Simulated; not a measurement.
Computed with an electronic-structure code.

Basis-set series for `FC[SiH2][ZnH]`. Charge 0, multiplicity 1. Geometry: relaxed with PBE0-D4/def2-TZVP. It is one conformer, not always the lowest.

Cartesian coordinates in Å:
```
F -0.128 -1.744 -0.950
C -0.937 -0.623 -0.757
Si 0.102 0.823 -0.068
Zn 1.584 0.022 1.618
H -1.734 -0.899 -0.059
H -1.400 -0.377 -1.717
H -0.878 1.840 0.420
H 0.835 1.456 -1.204
H 2.554 -0.497 2.717
```

| functional | basis | functions | energy (Eh) | HOMO (eV) | LUMO (eV) |
| --- | --- | --- | --- | --- | --- |
| PBE0-D4 | def2-SVP | 102 | -2208.84293 | -7.19 | -0.28 |
| PBE0-D4 | def2-QZVPP | 434 | -2209.43381 | -7.30 | -1.21 |
| ωB97M-V | def2-SVP | 102 | -2209.17550 | -9.19 | 1.64 |
| ωB97M-V | def2-QZVPP | 434 | -2209.77024 | -9.35 | 0.14 |

Q: Give the rows for def2-TZVPP. (Estimate.)

A: The calculation gave: 
| functional | basis | functions | energy (Eh) | HOMO (eV) | LUMO (eV) |
| --- | --- | --- | --- | --- | --- |
| PBE0-D4 | def2-TZVPP | 238 | -2209.37366 | -7.30 | -1.17 |
| ωB97M-V | def2-TZVPP | 238 | -2209.71195 | -9.34 | 0.30 |

Positive LUMOs are unbound and depend on the basis. Scalar relativity is left out up to krypton.

Wall times of runs on this molecule (9 atoms): PBE0-D4/def2-SVP single point, 0.9 s; PBE0-D4/def2-QZVPP single point, 6 s; wB97M-V/def2-TZVPP single point, 9.5 s; PBE0-D4/def2-TZVP vibrational analysis, 88 s. They ran on 4 threads of Arm Neoverse V2. The hosts were shared with other jobs. The program was a development build.
